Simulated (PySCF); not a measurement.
# Heavy-atom effects in `[O+]#[C-]->[Ru]([SiH3])([SiH3])(<-[C-]#[O+])(<-[C-]#[O+])<-[C-]#[O+]`, C4H6O4RuSi2

Bonds: Ru1-Si2, Ru1-Si6, Ru1-C10, Ru1-C12, Ru1-C14, Ru1-C16, C10-O11, C12-O13, C14-O15, C16-O17. Si2 carries H3, H4, H5; Si6 carries H7, H8, H9.

[PySCF 2.14 with density-fitted X2C routines: GIAO shieldings; PBE0/pcSseg-1 (x2c-TZVPall-2c with s functions decontracted on Ru, pcSseg-1 with s functions decontracted on Si), gas phase, Gaussian nuclear model, PBE0-D3(BJ)/def2-SVP geometry]

Equivalent atoms are averaged.

Isotropic shieldings, scalar-relativistic X2C:
| atoms | σ (ppm) |
| --- | --- |
| Ru1 | 943 |
| Si2/Si6 | 441.8 |
| O11/O13/O15/O17 | -107.7 |
| C10/C12/C14/C16 | -40.4 |
| H3/H4/H5/H7/H8/H9 | 27.40 |

Question: Give the shieldings of the two-component calculation and the changes.

Answer: 
```tsv
atoms	place against the nearest atom past Zn	spin change	σ, full (ppm)
Ru1	itself	+551	1494
Si2/Si6	bonded	+26.8	468.5
O11/O13/O15/O17	2 bonds away	+1.0	-106.7
C10/C12/C14/C16	bonded	+11.2	-29.1
H3/H4/H5/H7/H8/H9	2 bonds away	+0.11	27.51
```

Spin change: spin–orbit X2C less spin-free X2C; at a heavy nucleus it also holds the spin-dependent field terms, which shield all compounds of the element alike (a few ppm at F already). Among H and C the largest spin change is at C10/C12/C14/C16 (bonded): shielded by 11.2 ppm, so its chemical shift falls against a spin-free estimate.

Question: How much does spin–orbit coupling lower the total energy, and what happens to the HOMO–LUMO gap?

Answer: With screened-nuclear spin–orbit coupling the energy falls by 9.7 eV, nearly all of it in the cores of the heavy atoms; the gap stays at 5.17 eV.

Timing: of two timed runs behind this (inputs of 17 atoms), the shorter took 4.2 min of wall time and the longer 15 min, on one thread of Arm Neoverse V1. The hosts were shared with other jobs, which can slow a run.
